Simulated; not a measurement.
All-electron atom: Og in [Rn] 5f14 6d10 7s2 7p6 (a chosen configuration; the ground configuration is not known). Method: scalar-relativistic Kohn-Sham, r2SCAN, spin-polarised, spherical densities, finite nucleus; meta-GGA in the generalised Kohn-Sham scheme; Fermi nuclear charge, rms radius 6.14 fm (estimated from 0.836 A^(1/3) + 0.57 fm); computed with a radial shooting solver on a logarithmic mesh with Libxc functionals.

Unscreened Slater integrals over Kohn-Sham orbitals (eV). They are taken over the spin-up orbitals.

integral     value
F0(7p,7p)   9.1555
F2(7p,7p)   4.9527
F0(7p,7s)   10.608
G1(7p,7s)   5.0097
F0(7p,6d)   11.235
F2(7p,6d)   3.8251
G1(7p,6d)   1.4522
G3(7p,6d)   1.2283
F0(7p,6p)   11.563
F2(7p,6p)   2.9119
G0(7p,6p)  0.43443
G2(7p,6p)  0.61245
F0(7s,7s)   13.586
F0(7s,6d)   15.346
G2(7s,6d)   4.9504
F0(7s,6p)   16.244
G1(7s,6p)   2.1511
F0(6d,6d)   18.843
F2(6d,6d)   10.170
F4(6d,6d)   6.9271
F0(6d,6p)   20.974
F2(6d,6p)   10.732
G1(6d,6p)   12.373
G3(6d,6p)   7.8777
F0(6p,6p)   24.373
F2(6p,6p)   13.385

Time and hardware: the run behind this needed 0.43 s of wall time on one thread (processor not recorded).
